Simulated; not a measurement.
Species: Rn III. Configuration: [Hg] 6p4. Method: scalar-relativistic Kohn-Sham, PBE, spin-polarised, spherical densities, point nucleus; open shells are filled with parallel spins first (spin-orbit coupling, left out, can overturn this in heavy ions); computed with a radial shooting solver on a logarithmic mesh with Libxc functionals.

Normalised radial functions P(r) = r R(r), r in bohr:

| r | 5d up | 6p up |
|---|---|---|
| 0.0006823 | 0.0000 | 0.0007 |
| 0.0009173 | 0.0000 | 0.0012 |
| 0.001233 | 0.0000 | 0.0019 |
| 0.001671 | 0.0001 | 0.0032 |
| 0.002247 | 0.0001 | 0.0051 |
| 0.003046 | 0.0003 | 0.0083 |
| 0.004095 | 0.0007 | 0.0131 |
| 0.005505 | 0.0015 | 0.0207 |
| 0.007461 | 0.0033 | 0.0324 |
| 0.01003 | 0.0071 | 0.0488 |
| 0.01349 | 0.0150 | 0.0707 |
| 0.01828 | 0.0313 | 0.0971 |
| 0.02457 | 0.0615 | 0.1207 |
| 0.03304 | 0.1142 | 0.1293 |
| 0.04478 | 0.1983 | 0.1030 |
| 0.0602 | 0.3027 | 0.0275 |
| 0.08159 | 0.3924 | -0.0886 |
| 0.1097 | 0.3797 | -0.1746 |
| 0.1475 | 0.1779 | -0.1377 |
| 0.1999 | -0.2124 | 0.0553 |
| 0.2687 | -0.5455 | 0.2406 |
| 0.3613 | -0.4995 | 0.1847 |
| 0.4896 | 0.0480 | -0.1409 |
| 0.6583 | 0.7382 | -0.3894 |
| 0.8851 | 1.0998 | -0.2384 |
| 1.2 | 0.9510 | 0.2606 |
| 1.613 | 0.5539 | 0.6883 |
| 2.186 | 0.2129 | 0.7666 |
| 2.939 | 0.0525 | 0.5224 |
| 3.951 | 0.0072 | 0.2254 |
| 5.354 | 0.0004 | 0.0548 |
| 7.199 | 0.0000 | 0.0068 |

5d up: eigenvalue -66.148 eV, 2 radial nodes at r = 0.171, 0.480 bohr, <r> = 1.07 bohr, 90 % of the charge inside 1.59 bohr. 6p up: eigenvalue -25.615 eV, 4 radial nodes at r = 0.0650, 0.186, 0.436, 1.04 bohr, <r> = 2.24 bohr, 90 % of the charge inside 3.23 bohr.

Run time: the run behind this took 0.32 s (wall time) on one thread (processor not recorded).
